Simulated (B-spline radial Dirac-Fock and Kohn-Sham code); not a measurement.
## How the binding energies of Pa⁶⁰⁺ add up

System: the Pa⁶⁰⁺ ion in the configuration 1s2 2s2 2p6 3s2 3p6 3d10 4s2 4p1; nuclear rms radius 5.6995 fm (A = 231).

Input file task.json (cfg lists n, l and occupation; rrms is the nuclear radius in fm):

```json
{"items": [{
  "Z": 91,
  "q": 60,
  "cfg": [[1, 0, 2], [2, 0, 2], [2, 1, 6], [3, 0, 2], [3, 1, 6], [3, 2, 10], [4, 0, 2], [4, 1, 1]],
  "A": 231,
  "rrms": 5.6995,
  "do": ["binding"]
}]}
```

Command: `python xray_run.py task.json out`

Method: multi-electron Dirac-Fock with separately optimised hole states, Breit and Lamb-shift corrections added in first order. Computed with a radial finite-basis atomic code. The model has no electron correlation. Energies are counted from the vacuum level.

All terms are in eV, carry their sign (relaxation lowers the binding energy) and add up to the binding energy; ⟨r⟩ is the mean radius of the orbital in the initial state.

```csv
subshell,−ε (Koopmans),relaxation,Gaunt,retardation,self-energy,vacuum polarisation,binding energy,⟨r⟩ (bohr)
K,117063.9,-59.98,-509.89,48.51,-326.70,80.31,116296.1,0.014
L1,24862.0,-21.99,-63.13,4.98,-53.26,12.57,24741.1,0.057
L2,24080.6,-27.00,-105.33,10.09,-4.45,1.40,23955.3,0.047
L3,20434.5,-21.93,-67.70,15.85,-4.94,-0.38,20355.4,0.057
M1,8823.8,-3.98,-14.34,1.29,-13.04,3.05,8796.8,0.147
M2,8477.6,-4.89,-23.11,1.99,-1.47,0.38,8450.5,0.138
M3,7594.1,-3.70,-14.81,3.60,-1.43,-0.12,7577.6,0.154
M4,7071.4,-5.32,-11.10,1.18,0.75,-0.13,7056.8,0.133
M5,6890.0,-4.78,-8.16,1.29,0.29,-0.12,6878.5,0.138
N1,4305.8,-0.40,-5.09,0.57,-4.44,1.04,4297.5,0.291
"N2,3",3967.4,-0.37,-6.04,1.21,-0.51,0.02,?,0.309
```

Q: Which binding energy belongs in the row of N2,3?

A: 3961.7 eV, the sum of the terms in that row (to rounding).

For the deepest level, K (1s), the Breit terms make up -0.397 % of the binding energy, QED -0.212 % and orbital relaxation -0.052 %.

Spin-orbit splittings: 2p 3599.9 eV, 3p 872.9 eV, 3d 178.3 eV.

Going to the tabulated ground configuration of the next ion removes an electron from N2,3 (4p), computed at 3961.7 eV. NIST lists 4161 ± 10 eV as the ionisation energy of this species (theoretical), +199.27 eV from the computed value. Where a p, d or f shell is open in either ion the computed value averages over both j values and all terms, while the table refers to the lowest levels; that difference holds spin-orbit splitting (largest in heavy or highly charged ions), term energies where several electrons share open shells, and correlation, and it can reach 10 % or more.
